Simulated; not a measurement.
Start from `C=CS[Si](Cl)(Cl)Cl` and change one element to get `C=CO[Si](Cl)(Cl)Cl`.

PBE0-D4/def2-TZVP geometries, multiplicity 1. Each molecule was computed in one conformer, which needn't be the lowest.

```
                                        property  `C=CS[Si](Cl)(Cl)Cl`
             HOMO–LUMO gap (PBE/def2-TZVPP) / eV                  4.47
           HOMO–LUMO gap (B3LYP/def2-TZVPP) / eV                  6.08
           LUMO energy (ωB97M-V/def2-TZVPP) / eV                  1.38
              LUMO energy (PBE0/def2-TZVPP) / eV                 -0.68
size of the dipole moment (B3LYP/def2-TZVPP) / D                  1.50
             HOMO energy (B3LYP/def2-TZVPP) / eV                 -6.94
```

**Question.** Give the same properties after the change, and the shifts. (Estimate.)

**Answer.** The program gave:
```
                                        property  `C=CO[Si](Cl)(Cl)Cl`  shift
             HOMO–LUMO gap (PBE/def2-TZVPP) / eV                  5.34   0.87
           HOMO–LUMO gap (B3LYP/def2-TZVPP) / eV                  7.10   1.02
           LUMO energy (ωB97M-V/def2-TZVPP) / eV                  2.10   0.72
              LUMO energy (PBE0/def2-TZVPP) / eV                  0.00   0.68
size of the dipole moment (B3LYP/def2-TZVPP) / D                  1.26  -0.24
             HOMO energy (B3LYP/def2-TZVPP) / eV                 -7.34  -0.40
```

With PBE0 the HOMO falls by 0.39 eV and the LUMO rises by 0.68 eV, so the gap widens by about 1.07 eV. PBE moves the HOMO by -0.29 eV and ωB97M-V by -0.56 eV. Dipoles are sizes alone; their direction can turn.

B3LYP here is the variant with VWN-RPA as its local correlation; programs differ in this.

Positive LUMOs are unbound, so they and the gaps depend on the basis.

Wall times of runs on species here (10 atoms): PBE0-D4/def2-TZVPP single point (2 runs), 6 to 9.5 s each; wB97M-V/def2-TZVPP single point (2 runs), 12 to 15 s each; PBE0-D4/def2-TZVP relaxation (2 runs), 39 to 44 s each. They ran on one NVIDIA H100 GPU, with 2 threads of AMD EPYC 7R13. The hosts and some GPUs were shared, so the times are rough. The program was a development build.
